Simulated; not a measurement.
Li+, 2 electrons, occupied as 1s1 2s1 (not the ground configuration).

Method: scalar-relativistic Kohn-Sham, PBE, spin-polarised, spherical densities, finite nucleus; open shells are filled with parallel spins first; Fermi nuclear charge, rms radius 2.444 fm; computed with a radial shooting solver on a logarithmic mesh with Libxc functionals.

Energy parts (eV):
total: -139.056
kinetic: 138.772
electron-nucleus: -290.535
Hartree: 44.042
exchange-correlation: -31.334

Orbitals (lengths in bohr, moments of r in powers of bohr; <r^-3> diverges for s and p1/2):
orbital  occ.  eigenvalue (eV)   <r^2>  <r^-3>
1s up       1         -90.4666  0.3486       -
2s up       1         -13.2400   7.095       -
2p up       0         -10.8650   6.600  0.4886

The highest occupied level is 2s up at -13.240 eV. Summed over all electrons, <r^2> = 7.444 bohr^2, which gives a Langevin (diamagnetic) susceptibility term of -5.9 x 10^-6 cm^3/mol. Spin moment in Bohr magnetons: 2.

The run behind this needed 0.06 s of wall time on one thread (processor not recorded).
